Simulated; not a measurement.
Reactions of C3H6SiTe (`[SiH3]CC1=C[Te]1`).

Computed with an electronic-structure code on PBE0-D4/def2-TZVP structures; ΔE is electronic, products minus reactants. CBS: MP2 limit from def2 TZ/QZ plus the TZ coupled-cluster correction, frozen cores. This one scheme is used for every species, atoms too. DFT in def2-TZVPP. B3LYP here is the variant with VWN-RPA as its local correlation; programs differ in this. No spin–orbit coupling; open shells (•) take unrestricted orbitals. Spin–orbit coupling would lower the free atoms: a little for C, Si; strongly for Te. Elements past krypton have def2 core potentials. Bonds to Te are less sure, by a few kJ/mol each and by 10 to 20 or more in all where they break to atoms, as the def2 sets lack core-valence functions. Each species was taken in one conformer, which may not be the lowest.

| reaction | HF/CBS(def2) (eV) | B3LYP-D4 (eV) |
| --- | --- | --- |
| `[SiH3]CC1=C[Te]1` + `FCS` → `FCSC[SiH3]` + `C1=C[Te]1` | 0.41 | 0.41 |
| `[SiH3]CC1=C[Te]1` → 3 C• + 6 H• + Si• + Te• | 29.00 | 40.59 |
| `[SiH3]CC1=C[Te]1` + NH₃ → `NC1=C[Te]1` + `C[SiH3]` | 0.15 | 0.18 |
| `[SiH3]CC1=C[Te]1` → `CC1=C[Te][SiH2]1` | -1.79 | -1.69 |
| `[SiH3]CC1=C[Te]1` + H₂ → `C1=C[Te]1` + `C[SiH3]` | -0.62 | -0.31 |
| `[SiH3]CC1=C[Te]1` + `O[SiH2]O` → `O[SiH2]OC[SiH3]` + `C1=C[Te]1` | 0.98 | 1.08 |

Question: Give the CCSD(T)/CBS values in the same order. (Best estimate.)

Answer: Computed: 0.36, 40.70, 0.30, -1.77, -0.33, 1.15 eV.

Largest T1 diagnostic: 0.012, for `CC1=C[Te][SiH2]1`.

Wall times of runs on species here (2 to 13 atoms): PBE0-D4/def2-TZVPP single point (11 runs), 0.05 to 7.5 s each; B3LYP-D4/def2-TZVPP single point (11 runs), 0.1 to 11 s each; CCSD(T)/def2-TZVPP single point (11 runs), 0.1 s to 9.3 min each; PBE0-D4/def2-TZVP vibrational analysis (7 runs), 0.15 to 61 s each. They ran on 2 to 4 threads of various AMD EPYC, Arm Neoverse and Intel Xeon processors (where recorded). Some hosts were shared with other jobs. The program was a development build.
